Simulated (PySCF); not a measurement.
Field gradients at the hydrogen positions

Compound: C10H9F.
SMILES with atom numbers: `[F:1][C:2]1=[CH:3][c:4]2[cH:5][cH:6][cH:7][cH:8][c:9]2[CH2:10][CH2:11]1` (hydrogens: H12 on C3; H13 on C5; H14 on C6; H15 on C7; H16 on C8; H17, H18 on C10; H19, H20 on C11)

Structure used (GFN2-xTB), in Å, numbered top down from 1:
```xyz
20
C10H9F angstrom
F     -2.9198    2.1140    0.7349
C     -1.9128    1.2671    0.4208
C     -0.6476    1.5860    0.6711
C      0.4123    0.6731    0.2754
C      1.7378    1.0910    0.2151
C      2.7311    0.2191   -0.1923
C      2.4078   -1.0816   -0.5367
C      1.0909   -1.5099   -0.4669
C      0.0867   -0.6463   -0.0666
C     -1.3380   -1.1072    0.0874
C     -2.3312    0.0022   -0.2554
H     -0.3855    2.5255    1.1318
H      1.9848    2.1083    0.4827
H      3.7568    0.5541   -0.2411
H      3.1798   -1.7662   -0.8553
H      0.8442   -2.5292   -0.7287
H     -1.4823   -1.4043    1.1327
H     -1.5237   -1.9844   -0.5337
H     -3.3400   -0.2692    0.0607
H     -2.3564    0.1684   -1.3386
```

Level: PBE0/pcSseg-1 (PySCF, non-relativistic); Q(2H) = 0.00286 b; rigid geometry, the same for H and D, with no vibrational averaging.

Question: Rank these positions by the coupling χzz of a deuteron there, largest first.
A. H17 (methylene hydrogen)
B. H19 (methylene hydrogen)
C. H13 (aromatic hydrogen)

Answer: C (219 kHz), B (203 kHz), A (198 kHz).

Q: What are Vzz, η and χzz (234.96 MHz × Q × Vzz) at all hydrogens?

A: 
```
atom  bonded to  bond length (Å)  Vzz (au)     η  χzz (kHz)
 H12         C3            1.079    0.3311  0.08        223
 H13         C5            1.080    0.3262  0.07        219
 H14         C6            1.080    0.3278  0.06        220
 H15         C7            1.080    0.3284  0.06        221
 H16         C8            1.081    0.3257  0.07        219
 H17        C10            1.096    0.2950  0.02        198
 H18        C10            1.091    0.3044  0.03        205
 H19        C11            1.091    0.3022  0.02        203
 H20        C11            1.096    0.2950  0.02        198
```

Q: How does χzz go with the bond length over the 9 C–H bonds?

A: A straight-line fit has a slope of -14.0 kHz for each 0.01 Å, with a correlation coefficient of -1.00, over lengths from 1.079 to 1.096 Å. The longer bonds have the smaller couplings here.

Isolated species at its GFN2-xTB geometry (one conformer only). GFN2-xTB bond lengths can be off by several hundredths of an ångström, more for odd bonds, and the gradients follow them. With a basis this small, the couplings can be 20 % off.

The PBE0/pcSseg-1 NMR shielding run behind this (20 atoms in its input) took 58 s of wall time on one thread (processor not recorded).
